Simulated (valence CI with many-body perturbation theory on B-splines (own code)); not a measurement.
**Fl31+: E2, M1 decay**

Computed by valence CI with perturbative core correlation (CI+MBPT): five valence electrons over a frozen Dirac-Fock core [Xe] 4f14 5d10, radial functions for each j: 7 s, 7 p, 7 d, 7 f, 4 g, 2 h, with the one-electron correlation potential Σ1, the two-electron term Σ2, the three-electron term Σ3, Breit, model QED; selected CI, second order for the rest, scaled by the run's own slope (own B-spline code, finite nucleus).

The last digits are not significant, and no measured levels were compared; by estimate large intervals hold to a few tenths of a per cent, small ones and those within an open d or f shell to about a per cent. Among the levels kept, up to 1100 cm⁻¹ of a level comes from second order outside the variational space, and about a tenth of that is noise between levels of different J, which matters for small intervals. The start configuration was taken from a lighter ion of the sequence.

Lines 51 to 100 of 120 in falling wavelength, among levels below 267090 cm⁻¹, chosen from the decays that carry over 1 % of a level's rate. Wavelengths and rates use the calculated energies. Electric multipoles are in the length gauge, E1 and E2 with the static RPA response of the core. S is in atomic units (e²a₀⁴ for E2 and M2, e²a₀⁶ for E3), for M1 in squared Bohr magnetons. Weak lines are less certain than strong ones. Lines between different terms over intervals too small for the method are left out, as are lines whose strength nearly cancels. Where a level lies close to another of its J and parity, the split of strength between their lines is uncertain.

Levels are named by their leading jj configuration (3d3/2^4 stands for four electrons in 3d with j = 3/2), which in mixed levels can hold well under half, so a name can repeat and another be missing. Letters in brackets count levels of one name in rising energy.

```
λ vac (nm)                          Upper                       Lower  Type   A (s⁻¹)  S (a.u.)
     182.5   (5f5/2^3 5f7/2 6s) J=9/2 [a]          (5f5/2^4 6s) J=9/2    M1  5.05e+02  1.14e+00
     179.7   (5f5/2^3 5f7/2^2) J=11/2 [a]  (5f5/2^4 5f7/2) J=11/2 [a]    M1  3.03e+03  7.82e+00
     179.1   (5f5/2^3 5f7/2^2) J=13/2 [a]      (5f5/2^4 5f7/2) J=13/2    M1  4.32e+03  1.29e+01
     177.7           (5f5/2^3 6s^2) J=9/2   (5f5/2^4 5f7/2) J=7/2 [b]    M1  1.26e+02  2.63e-01
     176.2   (5f5/2^3 5f7/2 6s) J=3/2 [a]          (5f5/2^4 6s) J=3/2    M1  2.34e+03  1.90e+00
     169.1   (5f5/2^3 5f7/2^2) J=13/2 [a]  (5f5/2^4 5f7/2) J=11/2 [a]    M1  2.56e+03  6.42e+00
     167.5      (5f5/2^4 5f7/2) J=7/2 [a]             (5f5/2^5) J=5/2    M1  8.68e+03  1.21e+01
     167.2   (5f5/2^3 5f7/2 6s) J=5/2 [a]          (5f5/2^4 6s) J=3/2    M1  6.50e+02  6.76e-01
     165.0    (5f5/2^3 5f7/2^2) J=7/2 [b]   (5f5/2^4 5f7/2) J=7/2 [b]    M1  2.26e+02  3.01e-01
     163.7   (5f5/2^3 5f7/2 6s) J=7/2 [b]          (5f5/2^4 6s) J=5/2    M1  7.38e+03  9.61e+00
     162.9    (5f5/2^3 5f7/2^2) J=5/2 [b]   (5f5/2^4 5f7/2) J=7/2 [b]    M1  1.58e+03  1.52e+00
     162.5   (5f5/2^3 5f7/2^2) J=15/2 [a]      (5f5/2^4 5f7/2) J=15/2    M1  6.76e+03  1.72e+01
     161.9   (5f5/2^3 5f7/2^2) J=11/2 [a]   (5f5/2^4 5f7/2) J=9/2 [a]    M1  5.49e+03  1.04e+01
     161.7   (5f5/2^3 5f7/2^2) J=11/2 [b]   (5f5/2^4 5f7/2) J=9/2 [b]    M1  7.37e+02  1.39e+00
     158.1    (5f5/2^3 5f7/2^2) J=7/2 [c]   (5f5/2^4 5f7/2) J=7/2 [b]    M1  9.15e+02  1.07e+00
     157.7   (5f5/2^3 5f7/2 6s) J=5/2 [b]          (5f5/2^4 6s) J=5/2    M1  1.16e+03  1.01e+00
     156.2    (5f5/2^3 5f7/2^2) J=9/2 [b]   (5f5/2^4 5f7/2) J=7/2 [b]    M1  2.45e+03  3.46e+00
     153.8      (5f5/2^4 5f7/2) J=5/2 [a]             (5f5/2^5) J=5/2    M1  7.46e+03  6.04e+00
     148.8    (5f5/2^3 5f7/2^2) J=3/2 [a]       (5f5/2^4 5f7/2) J=1/2    M1  7.16e+03  3.50e+00
     146.3      (5f5/2^4 5f7/2) J=3/2 [a]             (5f5/2^5) J=5/2    M1  4.48e+03  2.08e+00
     145.9   (5f5/2^3 5f7/2 6s) J=5/2 [b]          (5f5/2^4 6s) J=3/2    M1  3.06e+03  2.11e+00
     145.5    (5f5/2^3 5f7/2^2) J=9/2 [c]   (5f5/2^4 5f7/2) J=7/2 [b]    M1  2.54e+03  2.90e+00
     145.1   (5f5/2^3 5f7/2 6s) J=9/2 [a]          (5f5/2^4 6s) J=7/2    M1  7.74e+03  8.76e+00
     144.9    (5f5/2^3 5f7/2^2) J=5/2 [a]   (5f5/2^4 5f7/2) J=3/2 [a]    M1  4.91e+03  3.32e+00
     143.9   (5f5/2^3 5f7/2^2) J=17/2 [a]      (5f5/2^4 5f7/2) J=15/2    M1  6.09e+03  1.21e+01
     142.3    (5f5/2^3 5f7/2^2) J=1/2 [a]       (5f5/2^4 5f7/2) J=1/2    M1  1.96e+03  4.18e-01
     140.1   (5f5/2^3 5f7/2^2) J=15/2 [b]      (5f5/2^4 5f7/2) J=13/2    M1  4.13e+03  6.73e+00
     138.2    (5f5/2^3 5f7/2^2) J=5/2 [a]   (5f5/2^4 5f7/2) J=5/2 [a]    M1  8.33e+03  4.89e+00
     138.1   (5f5/2^3 5f7/2 6s) J=3/2 [b]          (5f5/2^4 6s) J=5/2    M1  4.23e+03  1.65e+00
     137.4    (5f5/2^3 5f7/2^2) J=7/2 [b]   (5f5/2^4 5f7/2) J=9/2 [a]    M1  3.29e+03  2.53e+00
     134.5    (5f5/2^3 5f7/2^2) J=3/2 [a]   (5f5/2^4 5f7/2) J=3/2 [a]    M1  4.24e+03  1.53e+00
     133.7    (5f5/2^3 5f7/2^2) J=9/2 [c]  (5f5/2^4 5f7/2) J=11/2 [a]    M1  1.15e+03  1.02e+00
     133.5   (5f5/2^3 5f7/2^2) J=11/2 [b]      (5f5/2^4 5f7/2) J=13/2    M1  4.51e+02  4.77e-01
     133.1    (5f5/2^3 5f7/2^2) J=9/2 [a]   (5f5/2^4 5f7/2) J=7/2 [a]    M1  1.53e+04  1.33e+01
     132.6    (5f5/2^3 5f7/2^2) J=7/2 [c]   (5f5/2^4 5f7/2) J=9/2 [a]    M1  1.97e+03  1.36e+00
     132.5          (5f5/2^4 5f7/2) J=1/2             (5f5/2^5) J=5/2    E2  2.56e+00  1.87e-02
     131.9   (5f5/2^3 5f7/2 6s) J=9/2 [b]          (5f5/2^4 6s) J=9/2    M1  6.15e+03  5.24e+00
     131.2    (5f5/2^3 5f7/2^2) J=9/2 [b]   (5f5/2^4 5f7/2) J=9/2 [a]    M1  1.36e+03  1.14e+00
     129.2    (5f5/2^3 5f7/2^2) J=1/2 [a]   (5f5/2^4 5f7/2) J=3/2 [a]    M1  1.08e+04  1.72e+00
     128.7    (5f5/2^3 5f7/2^2) J=3/2 [a]   (5f5/2^4 5f7/2) J=5/2 [a]    M1  9.57e+02  3.03e-01
     128.7    (5f5/2^3 5f7/2^2) J=5/2 [a]   (5f5/2^4 5f7/2) J=7/2 [a]    M1  6.10e+03  2.89e+00
     128.7   (5f5/2^3 5f7/2 6s) J=5/2 [d]          (5f5/2^4 6s) J=5/2    M1  2.63e+03  1.25e+00
     127.9   (5f5/2^3 5f7/2^2) J=11/2 [b]  (5f5/2^4 5f7/2) J=11/2 [a]    M1  1.38e+03  1.28e+00
     127.0   (5f5/2^3 5f7/2 6s) J=7/2 [a]          (5f5/2^4 6s) J=7/2    M1  6.40e+03  3.88e+00
     125.0    (5f5/2^3 5f7/2^2) J=7/2 [a]   (5f5/2^4 5f7/2) J=5/2 [a]    M1  8.99e+03  5.21e+00
     124.3  (5f5/2^3 5f7/2 6s) J=11/2 [b]          (5f5/2^4 6s) J=9/2    M1  1.96e+03  1.68e+00
     123.6    (5f5/2^3 5f7/2^2) J=9/2 [c]   (5f5/2^4 5f7/2) J=9/2 [a]    M1  4.47e+02  3.13e-01
     120.7   (5f5/2^3 5f7/2 6s) J=5/2 [d]          (5f5/2^4 6s) J=3/2    M1  6.16e+03  2.41e+00
     120.2       (5f5/2^3 5f7/2^2) J=19/2      (5f5/2^4 5f7/2) J=15/2    E2  5.35e-01  2.40e-02
     118.6   (5f5/2^3 5f7/2^2) J=11/2 [b]   (5f5/2^4 5f7/2) J=9/2 [a]    M1  4.08e+02  3.03e-01
```

Time and hardware: the calculation behind this took 20 min on one thread of Intel Xeon at 2.3 GHz. The host was shared, so the time is rough.
